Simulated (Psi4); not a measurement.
CH₄Al (SMILES [CH3][AlH+]), charge +1, singlet, at a GFN2-xTB geometry (such geometries of metal compounds can be far from the true shape), with bond 4-2 at 1.5 times its length.

Input for Psi4:
```
memory 2 GB

molecule mol {
1 1
  Al   -0.403728   -0.559691   -0.273048
  C     0.653430    0.901153    0.443304
  H     0.440377    1.046895    1.516060
  H     0.290780    2.302090   -0.359918
  H     1.731224    0.697434    0.323739
  H    -1.255377   -1.710379   -0.857814
}

set basis 6-311g**
set reference uhf
set stability_analysis follow
set scf_type pk

energy('scf')
print_variables()
```

Task: What does this run give for the nuclear repulsion energy, total energy, number of basis functions?

Result: 
```yaml
nuclear_repulsion_energy: 43.1886 Eh
total_energy: -281.7698 Eh
number_of_basis_functions: 68
```
